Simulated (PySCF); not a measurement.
Al(F)(Me)2(OH2) (C2H8AlFO), SMILES O.[CH3][Al]([CH3])[F] (of its parts, which are bonded in the computed structure), neutral, multiplicity 1.

Coordinates come from a B3LYP-D3(BJ)/def2-SVP optimisation. The structure was generated by enumeration; whether it is a known compound was not checked.

Vertical ionisation energy (IE) and electron affinity (EA) in eV. Rows of orbital energies are one-electron estimates. Where ΔSCF, EOM or ADC give a negative EA the extra electron is unbound and the value depends on the basis.

| level | IE | EA |
|---|---|---|
| −ε(HOMO), −ε(LUMO), PBE0/def2-TZVP (PySCF) | 7.30 | 0.26 |
| −ε(HOMO), −ε(LUMO), PBE/def2-TZVP (PySCF) | 5.99 | 1.15 |
